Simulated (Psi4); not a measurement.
Here is a job for Psi4.
```
memory 2 GB

molecule mol {
0 3
  Si    1.669100   -0.434200   -0.530100
  N     0.512000   -1.521400    0.146900
  Si   -1.176600   -1.299400    0.428700
  N    -1.441100    0.397000    0.603000
  Si   -0.531500    1.723900   -0.021900
  N     1.085500    1.165200   -0.249500
  H     1.839600   -0.683200   -1.975100
  H     2.940000   -0.600000    0.186000
  H     0.821200   -2.476200    0.200700
  H    -1.970600   -1.840900   -0.691100
  H    -1.529800   -1.958400    1.692000
  H    -2.349600    0.643400    0.956600
  H    -0.519100    2.794500    0.982000
  H    -1.105400    2.198500   -1.295700
  H     1.756300    1.891300   -0.432500
}

set basis sto-3g
set reference uhf

energy('scf')
print_variables()
```

Question: What <S^2> does HF/STO-3G in Psi4 1.11 give?

Answer: 2.005

Question: Predict the number of basis functions from HF/STO-3G.

Answer: 51

Question: What dipole moment does HF/STO-3G give?

Answer: 1.29 D

Question: Estimate the nuclear repulsion energy that HF/STO-3G returns for this input.

Answer: 474.0335 Eh

Question: What is the computed total energy (HF/STO-3G)?

Answer: -1023.1017 Eh

These values belong to the state on which the SCF converged, which isn't shown to be the lowest.
